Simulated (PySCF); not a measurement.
Magnetic shielding above rings: a mixed set.

Definitions: NICS(0) = −σiso at the ring centroid; NICS(1) = −σiso and NICS(1)zz = −σzz at ±1 Å along the ring normal z. Level: GIAO PBE0/pcSseg-1 (PySCF, non-relativistic, gas phase) on the GFN2-xTB geometries, one conformer each. Atom numbers follow the mapped SMILES.

Question: Order these rings by mean NICS(1)zz, lowest (most negative) first (ppm).
A. ring C7–C8–C9 in `[CH3:1][CH2:2][S:3][C@@H:4]1[CH2:5][Si@H:6]1[CH:7]1[CH2:8][CH2:9]1`
B. ring C2–C3–C4–N5–C6–C7 in `[OH:1][c:2]1[cH:3][cH:4][n:5][cH:6][c:7]1[F:8]`
C. ring Si3–Si5–Si6–Si7 in `[N:1]#[C:2][Si:3]1([PH2:4])[SiH2:5][SiH2:6][SiH2:7]1`
D. ring C2–C3–C4–C7–O9 in `[O:1]=[C:2]1[CH:3]=[C:4]([SiH2:5][F:6])[C:7](=[O:8])[O:9]1`
E. ring C2–S3–C4–C5–S6 in `[S:1]=[c:2]1[s:3][cH:4][cH:5][s:6]1`
F. ring C4–O5–C6–N7–C9 in `[CH3:1][C:2]#[C:3][c:4]1[o:5][cH:6][n+:7]([CH3:8])[c:9]1[F:10]` (charge +1)
G. ring C3–C4–C5–C6–O8 in `[H]/[N:1]=[CH:2]\[c:3]1[cH:4][cH:5][c:6]([F:7])[o:8]1`

Answer: B (-25.9), A (-23.8), G (-22.7), F (-21.5), E (-8.9), D (-3.6), C (7.1).

```
                        SMILES                                                             ring  NICS(0)  NICS(1)  NICS(1)zz   HOMA  rms pucker (Å)  ring atoms with four or more neighbours
                    Oc1ccncc1F                6-membered ring with N; formal bonds all aromatic     -9.8    -10.9      -25.9   0.99            0.00                                        0
       CCS[C@@H]1C[Si@H]1C1CC1                   3-membered carbocycle; formal bonds all single    -45.1     -8.6      -23.8      –            0.00                                        3
            [H]/N=C\c1ccc(F)o1                5-membered ring with O; formal bonds all aromatic    -12.4     -9.5      -22.7   0.50            0.00                                        0
            CC#Cc1oc[n+](C)c1F          5-membered ring with N and O; formal bonds all aromatic    -13.5     -9.0      -21.5   0.64            0.00                                        0
                     S=c1sccs1  5-membered ring with 2 S; bonds drawn aromatic by RDKit's count     -7.0     -5.8       -8.9   0.50            0.00                                        0
       O=C1C=C([SiH2]F)C(=O)O1          5-membered ring with O; formal bonds 1 double, 4 single      0.0     -3.7       -3.6  -0.88            0.00                                        0
N#C[Si]1(P)[SiH2][SiH2][SiH2]1               4-membered ring with 4 Si; formal bonds all single      2.2     -0.6        7.1      –            0.00                                        4
```

NICS(0) gives another order. The isotropic NICS(1) gives another order. Over the 5 rings with a HOMA value its correlation coefficient with NICS(1)zz is -0.83. HOMA uses Krygowski's 1993 parameters; it is left out where a ring has a four-coordinate atom, a triple bond, no multiple bond or a kind of bond without parameters. NICS(1) and NICS(1)zz are means over the two faces.

Cost: 7 timed runs behind this (PBE0/pcSseg-1 NMR shielding; inputs of 8 to 23 atoms) took 10 to 97 s of wall time each (median 20 s), on one thread of Arm Neoverse V1 (where recorded). Some hosts were shared with other jobs.
